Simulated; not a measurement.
Isolated molecules relaxed with PBE0-D4/def2-TZVP; ΔE leaves out vibrations. CCSD(T)/CBS is the MP2 limit (def2-TZVPP, def2-QZVPP) plus CCSD(T) − MP2 in def2-TZVPP, frozen cores. DFT in def2-TZVPP. B3LYP here is the variant with VWN-RPA as its local correlation; programs differ in this. For Ge outer-core shells are correlated without core-valence functions, which leaves a few kJ/mol of doubt a bond. Scalar relativity is left out up to krypton. Each species was taken in one conformer, which may not be the lowest.

Consider the redistribution: `O[Si@@H]1C[C@@H](F)O1` + `C[SiH2][GeH2][F]` → `F[C@@H]1C[Si@@H](F)O1` + `C[SiH2][GeH2][OH]`.

Question: Is it downhill or uphill in electronic energy at CCSD(T)/CBS, and by how much? (Estimate.)

Answer: the program gave: Nearly level: ΔE = -0.7 kcal/mol.

Question: What do these levels give: PBE0-D4, ωB97M-V, B2PLYP, PBE, r2SCAN, PBE0, B3LYP, HF/def2-TZVPP, CCSD/def2-TZVPP, HF/def2-QZVPP, SCS-MP2/def2-QZVPP, HF/CBS(def2)? (Best estimate.)

Answer: The calculation gave: PBE0-D4 0.2, ωB97M-V 0.4, B2PLYP 0.0, PBE 0.2, r2SCAN 0.1, PBE0 0.2, B3LYP 0.5, HF/def2-TZVPP 0.7, CCSD/def2-TZVPP -0.6, HF/def2-QZVPP 0.8, SCS-MP2/def2-QZVPP -0.5, HF/CBS(def2) 0.8 kcal/mol.

Largest T1 diagnostic among the species: 0.012.

In def2-TZVPP, CCSD(T) changes the Hartree–Fock value by −1.4 kcal/mol (the triples alone add −0.1 kcal/mol) and MP2 changes it by −1.5 kcal/mol.

Wall-clock times of runs on species here (10 to 12 atoms): PBE0-D4/def2-TZVPP single point (4 runs), 2.8 to 11 s each; B97M-V/def2-TZVPP single point (2 runs), 10 to 17 s each; PBE0-D4/def2-TZVP relaxation (4 runs), 28 s to 4 min each; PBE0-D4/def2-TZVP vibrational analysis (2 runs), 2.4 to 5.6 min each. They ran on 4 threads of various Arm Neoverse and Intel Xeon processors (where recorded). Some hosts were shared with other jobs. The program was a development build.
